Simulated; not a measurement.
Consider the silylene loss: `[SiH3][O][Zn][O][SiH3]` → `[OH][Zn][O][SiH3]` + `[SiH2]`.

Calculated with an electronic-structure code (gas phase, PBE0-D4/def2-TZVP geometries, no zero-point term in ΔE). CBS: MP2 limit from def2 TZ/QZ plus the TZ coupled-cluster correction, frozen cores. This one scheme is used for every species. DFT in def2-TZVPP. B3LYP here is the variant with VWN-RPA as its local correlation; programs differ in this. HSE06 is defined as in plane-wave codes. Scalar relativity is left out up to krypton. Each species was taken in one conformer, which may not be the lowest.

| level | ΔE (eV) | difference from CCSD(T)/CBS |
| --- | --- | --- |
| B3LYP-D4 | 3.49 | -0.06 |
| r2SCANh-D4 | 3.74 | 0.19 |
| BLYP | 3.18 | -0.37 |
| PBE0 | 3.51 | -0.04 |
| HSE06 | 3.51 | -0.04 |
| CCSD/def2-TZVPP | 3.48 | -0.07 |
| CCSD(T)/def2-TZVPP | 3.49 | -0.06 |
| HF/def2-QZVPP | 3.64 | 0.09 |
| MP2/def2-QZVPP | 3.74 | 0.19 |
| MP2/CBS(def2) | 3.76 | 0.21 |
| CCSD(T)/CBS | 3.55 | 0 |

Largest T1 diagnostic among the species: 0.016.

At CCSD(T), def2-SVP lies −0.04 eV from the extrapolated value and def2-TZVPP −0.06 eV. The D4 term adds +0.10 eV with B3LYP and +0.06 eV with PBE0; it sums over pairs of atoms, weighted by their polarisabilities, and B3LYP, whose exchange is more repulsive, gets the larger term.

Wall times of runs on species here (3 to 11 atoms): CCSD(T)/def2-SVP single point, 0.15 s on 2 threads; PBE0-D4/def2-TZVP vibrational analysis (3 runs), 0.9 s to 2.7 min each on 2 to 4 threads, plus one NVIDIA H100 GPU for one of the runs. They ran on AMD EPYC 7R13 or Arm Neoverse V2 (where recorded). Some hosts and some GPUs were shared, so the times are rough. The program was a development build.
